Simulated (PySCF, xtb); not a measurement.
Al(Cl)3(HOMe) (CH4AlCl3O), SMILES CO.[Cl][Al]([Cl])[Cl] (of its parts, which are bonded in the computed structure), neutral, multiplicity 1.

GFN2-xTB in xtb at its own geometry gives an orbital gap of 7.06 eV and a dipole moment of 5.70 D.

The structure is a stationary point at B3LYP-D3(BJ)/def2-SVP. The structure was generated by enumeration; whether it is a known compound was not checked.

What does PySCF with M06-2X/def2-TZVP give? (The exact figures need the calculation; the answer reports its results.)

gap 10.08 eV (levels -9.91 and 0.17 eV), dipole 6.08 D.
